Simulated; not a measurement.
A set of 12 reactions (ligand exchange), with CCSD(T)/CBS values in kJ/mol:

```json
{"reaction": "`C[SiH](O)[GaH2]` + `O[Si](O)(O)O` → `O[Si](O)(O)[O][GaH2]` + `C[SiH2]O`", "ΔE": "-97.2"}
{"reaction": "`C#C[Si](F)(Cl)Cl` + `O[SiH2]O` → `O[SiH2]O[Si](F)(Cl)Cl` + `C#C`", "ΔE": "-93.4"}
{"reaction": "`C[CH2][InH][OH]` + H₂S → `[OH][InH][SH]` + `CC`", "ΔE": "-121.7"}
{"reaction": "`[F][InH][F]` + H₂Se → `[F][InH][SeH]` + H–F", "ΔE": "-59.2"}
{"reaction": "`[SiH3][GeH2][SiH3]` + `[OH][Al]([SH])[SH]` → `[SiH3][O][Al]([SH])[SH]` + `[SiH3][GeH3]`", "ΔE": "-86.5"}
{"reaction": "`[AlH2][CH2][GeH3]` + `[OH][GeH3]` → `[GeH3][O][GeH3]` + `[CH3][AlH2]`", "ΔE": "-32.2"}
{"reaction": "`CBB(C)[SiH3]` + `[SiH3]C[SeH]` → `[SiH3]C[Se][SiH3]` + `CBBC`", "ΔE": "-66.1"}
{"reaction": "`[F][InH][F]` + H₂S → `[F][InH][SH]` + H–F", "ΔE": "-37.6"}
{"reaction": "`[NH2][Al]([Cl])[CH2][SiH3]` + H₂S → `[NH2][Al]([SH])[Cl]` + `C[SiH3]`", "ΔE": "-93.7"}
{"reaction": "`[SiH3]BOC[SiH3]` + `OB1N[SiH2]1` → `[SiH3]OB1N[SiH2]1` + `BOC[SiH3]`", "ΔE": "-122.3"}
{"reaction": "`FB[SiH2][SiH3]` + `C=C[SiH](C)O` → `C=C[SiH](C)O[SiH3]` + `FB[SiH3]`", "ΔE": "-99.9"}
{"reaction": "`BO[SiH](C)C` + HBr → `BO[SiH](C)Br` + CH₄", "ΔE": "-109.0"}
```

Program: an electronic-structure code. Geometries: PBE0-D4/def2-TZVP. ΔE: electronic, gas phase. CCSD(T)/CBS is the MP2 limit (def2-TZVPP, def2-QZVPP) plus CCSD(T) − MP2 in def2-TZVPP, frozen cores. This one scheme is used for every species. Functionals use def2-TZVPP. B3LYP here is the variant with VWN-RPA as its local correlation; programs differ in this. def2 core potentials past Kr. For Br, Ga, Ge, In, Se outer-core shells are correlated without core-valence functions, which leaves a few kJ/mol of doubt a bond. Scalar relativity is left out up to krypton. One conformer a species, not always the lowest. Close contacts that the SMILES don't draw, and that count in the energies: Ga···O 2.20 Å in `O[Si](O)(O)[O][GaH2]`.

(1) Give the mean, mean absolute and largest difference (level minus CCSD(T)/CBS, kJ/mol) for: PBE-D4, PBE0-D4, B3LYP-D4, ωB97X-V, PBE, r2SCAN, PBE0, B3LYP, HF/def2-TZVPP, SCS-MP2/def2-TZVPP, HF/def2-QZVPP, MP2/def2-QZVPP, MP2/CBS(def2), CCSD/CBS(def2). (An estimate is asked.)

The largest T1 diagnostic in the set is 0.017, for `[F][InH][F]` (customary mark 0.02).

CCSD(T)/CBS is a level of theory with its own doubt, and the functionals carry their triple-zeta basis error, so these figures describe this set and don't rank the functionals.

## Answers

(1) The calculation gave: 
| level | mean | mean absolute | largest |
| --- | --- | --- | --- |
| PBE-D4 | 11.6 | 11.7 | 27.9 |
| PBE0-D4 | 5.9 | 7.9 | 18.6 |
| B3LYP-D4 | 1.0 | 3.8 | 9.0 |
| ωB97X-V | 1.9 | 4.0 | 13.8 |
| PBE | 12.2 | 12.8 | 30.2 |
| r2SCAN | 2.7 | 5.5 | 10.6 |
| PBE0 | 6.5 | 8.4 | 20.7 |
| B3LYP | 2.1 | 6.0 | 13.0 |
| HF/def2-TZVPP | -12.9 | 16.5 | -32.3 |
| SCS-MP2/def2-TZVPP | -4.2 | 5.9 | -12.1 |
| HF/def2-QZVPP | -13.2 | 17.9 | -35.2 |
| MP2/def2-QZVPP | -4.2 | 4.8 | -9.3 |
| MP2/CBS(def2) | -4.4 | 5.1 | -9.1 |
| CCSD/CBS(def2) | -1.4 | 2.1 | -4.1 |

Wall times of runs on species here (2 to 16 atoms): PBE-D4/def2-TZVPP single point (44 runs), 0.2 to 8.5 s each on 2 to 4 threads, plus one NVIDIA H100 GPU for 3 of the runs; B3LYP-D4/def2-TZVPP single point (44 runs), 0.25 to 23 s each on 2 to 4 threads, plus one NVIDIA H100 GPU for 3 of the runs; wB97X-V/def2-TZVPP single point (44 runs), 0.4 to 22 s each on 2 to 4 threads, plus one NVIDIA H100 GPU for 3 of the runs; MP2/def2-QZVPP single point (29 runs), 4.6 to 50 s each on 2 to 4 threads, plus one NVIDIA H100 GPU for 3 of the runs; PBE0-D4/def2-TZVP relaxation (44 runs), 0.6 s to 1.9 min each on 2 to 4 threads, plus one NVIDIA H100 GPU for 3 of the runs; PBE0-D4/def2-TZVP vibrational analysis (35 runs), 1.2 s to 7.6 min each on 2 to 4 threads, plus one NVIDIA H100 GPU for 2 of the runs. They ran on various AMD EPYC, Arm Neoverse and Intel Xeon processors (where recorded). Some hosts and some GPUs were shared, and the program was a development build.
